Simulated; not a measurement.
C3H5F3O can be A, `COC(F)C(F)F`, or B, `OC(CF)C(F)F`.

Isolated molecules relaxed with PBE0-D4/def2-TZVP; ΔE leaves out vibrations. CBS: MP2 limit from def2 TZ/QZ plus the TZ coupled-cluster correction, frozen cores. DFT in def2-TZVPP. Each species was taken in one conformer, which may not be the lowest.

A:

```xyz
12

C     0.6166   -0.5244    1.7206
O     0.5753    0.2705    0.5499
C    -0.3787   -0.1051   -0.3445
F    -1.6428    0.1340    0.1379
C    -0.1696    0.7063   -1.6153
F    -1.0062    0.2461   -2.5730
F    -0.4487    2.0039   -1.4006
H     0.7411   -1.5835    1.4657
H     1.4763   -0.1884    2.2972
H    -0.2923   -0.3983    2.3133
H    -0.3330   -1.1794   -0.5802
H     0.8620    0.6181   -1.9712
```

B:

Z-matrix (Å, degrees):
```
C
C 1 1.511
O 1 1.403 2 111.8
C 1 1.515 2 112.0 3 119.7
H 1 1.100 2 108.6 3 -122.9
F 2 1.388 1 107.5 3 61.6
H 2 1.092 1 110.9 3 -56.2
H 2 1.092 1 111.5 3 -179.7
H 3 0.962 1 107.7 2 -50.3
F 4 1.354 1 111.2 2 -50.2
F 4 1.358 1 109.3 2 68.1
H 4 1.094 1 111.7 2 -171.2
```

Question: Which is lower in electronic energy at CCSD(T)/CBS, and by how much? (An estimate is asked.)

Answer: the program gave: B, by 6.4 kcal/mol.

Question: Give E(B) − E(A) in kcal/mol with CCSD(T)/def2-SVP, CCSD(T)/def2-TZVPP, LDA (SPW92), MP2/def2-TZVPP, B2PLYP, ωB97M-V, PBE0-D4. (An estimate is asked.)

Answer: The calculation gave: CCSD(T)/def2-SVP -4.5, CCSD(T)/def2-TZVPP -5.7, LDA (SPW92) -5.0, MP2/def2-TZVPP -6.4, B2PLYP -4.9, ωB97M-V -5.6, PBE0-D4 -5.4. None reverses the order clearly.

Question: Does the order hold for the free energy at 298.15 K (harmonic terms from PBE0-D4)? (An estimate is asked.)

Answer: Computed: Yes: G(B) − G(A) = -5.9 kcal/mol, for one conformer each.

Largest T1 diagnostic: 0.012.

From BLYP to BHLYP (50 % exact exchange), in def2-TZVPP and without D4, E(B) − E(A) moves by −1.0 kcal/mol. At CCSD(T), def2-SVP lies +1.9 kcal/mol from the extrapolated value and def2-TZVPP +0.7 kcal/mol.

Wall-clock times of runs on species here (12 atoms): PBE0-D4/def2-TZVPP single point (2 runs), 1.6 to 2.2 s each; B97M-V/def2-TZVPP single point (2 runs), 3.4 to 6.5 s each; wB97M-V/def2-TZVPP single point (2 runs), 4.9 to 7.5 s each; PBE0-D4/def2-TZVP relaxation (2 runs), 14 to 22 s each; PBE0-D4/def2-TZVP vibrational analysis (2 runs), 97 s to 2.2 min each; CCSD(T)/def2-TZVPP single point (2 runs), 2.4 to 5.7 min each. They ran on 8 threads of Arm Neoverse V2 or Intel Xeon Platinum 8581C. The hosts were shared with other jobs. The program was a development build.
